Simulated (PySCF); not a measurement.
Input of a run (PBE0-D3(BJ)/def2-SVP geometry optimisation, gas phase, def2 core potentials past Kr (PySCF 2.14.0)), started from GFN2-xTB:
```
{"job": {"xc": "PBE0", "basis": "def2-SVP", "d3": "d3bj", "grid": 1, "maxiter": 40, "shake": 0.03, "kind": "geom"}, "charge": 0, "multiplicity": 1}
In    -0.192680    -0.518000    -0.031990
C      2.009040    -0.588950    -0.071940
C      2.487060    -1.613880     0.892970
H      2.479470     0.434360     0.168160
H      2.321640    -0.836000    -1.117810
H      3.625350    -1.649740     0.860480
H      2.297600    -1.353760     1.942960
H      2.193210    -2.581230     0.678580
C     -1.572770     1.426600     0.242250
C     -2.585540     1.527120    -0.912500
H     -0.906590     2.249120     0.229070
H     -2.047540     1.343110     1.173730
H     -3.286720     2.449180    -0.825400
H     -2.127630     1.635850    -1.887890
H     -3.245480     0.628590    -0.976160
Br    -1.482780    -2.586330    -0.298070
```

Output (energies in Eh, forces in Eh/bohr):
```
step   0  E = -2921.84475748  max force = 0.059908
step   1  E = -2921.86722379  max force = 0.018460
step   2  E = -2921.86936709  max force = 0.006404
step   3  E = -2921.86970349  max force = 0.007517
step   4  E = -2921.86986115  max force = 0.002682
step   5  E = -2921.86986513  max force = 0.001659
step   6  E = -2921.86992935  max force = 0.002036
step   7  E = -2921.87006048  max force = 0.000899
step   8  E = -2921.87016152  max force = 0.001127
step   9  E = -2921.87026388  max force = 0.001106
step  10  E = -2921.87035257  max force = 0.000605
step  11  E = -2921.87042045  max force = 0.000271
step  12  E = -2921.87044464  max force = 0.000359
step  13  E = -2921.87044816  max force = 0.000525
step  14  E = -2921.87045235  max force = 0.000474
step  15  E = -2921.87046776  max force = 0.000194
step  16  E = -2921.87046742  max force = 0.000111
optimisation converged
```

Problem. Summarise the run.

Solution. The energy falls by 16.1 kcal/mol over 17 energy and gradient evaluations, the largest force component goes from 0.0599 to 1.1e-04 Eh/bohr, and the atoms move by 0.655 Å rms after alignment. The bond that changes most is In1–C9 (ends: indium bonded to Br and 2 C; carbon bonded to C, In and 2 H), which shortens by 0.234 Å. Bonds longer at the end by more than 0.005 Å: 6 of 15; shorter: 8. Among the angles that change most is C2–In1–C9, from 127.1° to 145.4°. Among the dihedrals that turn most is C2–In1–C9–C10, from 126° to 162°. The energy never rose by more than 1e-6 Eh on the way. The first step brought 87 % of the lowering.

Problem. What are the final bond lengths?

Solution. In1–C2 2.166 Å, In1–C9 2.167 Å, In1–Br16 2.533 Å, C2–C3 1.522 Å, C2–H4 1.101 Å, C2–H5 1.103 Å, C3–H6 1.103 Å, C3–H7 1.101 Å, C3–H8 1.101 Å, C9–C10 1.522 Å, C9–H11 1.102 Å, C9–H12 1.104 Å, C10–H13 1.103 Å, C10–H14 1.101 Å, C10–H15 1.100 Å. Numbering counts from 1 in the input's order; the species is InEt2Br, `C[CH2][In]([Br])[CH2]C`.

The run used 164 basis functions and 113 SCF cycles in all. The run took 14 min wall, 10 min CPU on one thread of an AMD EPYC, shared host, and the process peaked at 0.69 GiB of memory.

No frequency check. The numbers are those of one conformer.
